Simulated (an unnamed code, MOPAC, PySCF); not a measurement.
Si29H35-F, neutral singlet in the gas phase. 

Z-matrix (Å, degrees):
```
Si
Si 1 2.3523
Si 1 2.3523 2 109.71
Si 1 2.3536 2 109.56 3 120.30
Si 1 2.3539 2 109.45 4 119.58
Si 3 2.3580 1 109.41 2 -59.73
H 6 1.5115 3 109.01 1 -179.82
Si 2 2.3580 1 109.40 3 59.78
H 8 1.5115 2 109.01 1 179.76
Si 5 2.3581 1 109.01 2 60.18
F 10 1.6607 5 107.50 1 179.95
Si 5 2.3588 1 109.89 2 179.94
H 12 1.5107 5 108.80 1 -179.93
Si 5 2.3588 1 109.89 2 -59.59
H 14 1.5107 5 108.80 1 179.88
Si 3 2.3588 1 109.35 2 60.07
H 16 1.5117 3 108.80 1 -179.97
Si 2 2.3588 1 109.35 3 -60.04
H 18 1.5117 2 108.80 1 179.94
Si 3 2.3589 1 109.56 2 -179.76
H 20 1.5117 3 108.67 1 -179.99
Si 2 2.3589 1 109.57 3 179.81
H 22 1.5117 2 108.67 1 179.93
Si 4 2.3590 1 109.48 2 179.83
H 24 1.5118 4 108.70 1 179.80
Si 4 2.3590 1 109.47 2 59.82
H 26 1.5118 4 108.71 1 -179.85
Si 4 2.3590 1 109.32 2 -60.18
H 28 1.5118 4 108.78 1 179.98
Si 8 2.3591 9 109.80 2 -124.14
H 30 1.5031 8 112.48 9 50.52
H 30 1.5109 31 108.02 8 118.31
Si 14 2.3600 15 109.91 5 -123.41
H 33 1.5033 14 112.52 15 49.54
H 33 1.5111 34 107.92 26 -118.02
Si 12 2.3601 13 109.92 5 123.53
H 36 1.5033 12 112.56 13 -49.48
H 36 1.5111 37 107.92 34 -179.89
Si 12 2.3601 13 110.05 5 -123.83
H 39 1.5034 12 112.55 13 49.64
H 39 1.5111 40 107.90 20 -118.04
Si 14 2.3601 15 110.06 5 123.94
H 42 1.5034 14 112.57 15 -49.60
H 42 1.5111 43 107.90 22 118.05
Si 26 2.3601 27 109.75 4 -123.70
H 45 1.5034 26 112.57 27 49.79
H 45 1.5111 46 107.90 22 -118.13
Si 20 2.3601 21 109.84 3 -123.56
H 48 1.5034 20 112.53 21 49.76
H 48 1.5111 49 107.90 20 118.15
Si 28 2.3603 29 109.79 4 -123.76
H 51 1.5034 28 112.57 29 49.74
H 51 1.5111 52 107.90 49 -179.76
Si 28 2.3603 29 109.79 4 123.77
H 54 1.5034 28 112.57 29 -49.79
H 54 1.5111 55 107.90 46 -179.99
Si 16 2.3603 17 109.83 3 -123.83
H 57 1.5034 16 112.55 17 49.73
H 57 1.5111 58 107.87 31 -179.89
Si 10 2.3609 11 109.92 5 -123.43
H 60 1.5030 10 112.77 11 49.44
H 60 1.5108 61 108.06 43 179.85
Si 10 2.3609 11 109.90 5 123.52
H 63 1.5030 10 112.78 11 -49.37
H 63 1.5108 64 108.06 40 -179.49
```
Charge 0, spin multiplicity 1.

All levels are single points at this geometry (PBE-D3(BJ)/def2-SVP); Pople sets use spherical d functions. Orbital energies aren't observables, and empty levels follow the basis.

B3LYP-D3(BJ)/def2-SVP in the unnamed code gives HOMO (eV) = -7.00.

Problem. Estimate the HOMO (eV) from each of these levels: CAM-B3LYP-D3(BJ)/def2-SVP in the unnamed code; PBE-D3(BJ)/def2-SVP in the unnamed code; HF/STO-3G in PySCF; AM1 in MOPAC; PM3 in MOPAC; PM6 in MOPAC; PM7 in MOPAC.

Solution. 
| level | HOMO (eV) |
|---|---|
| CAM-B3LYP-D3(BJ)/def2-SVP in the unnamed code | -8.27 |
| PBE-D3(BJ)/def2-SVP in the unnamed code | -6.21 |
| HF/STO-3G in PySCF | -6.29 |
| AM1 in MOPAC | -9.64 |
| PM3 in MOPAC | -8.39 |
| PM6 in MOPAC | -8.44 |
| PM7 in MOPAC | -9.44 |
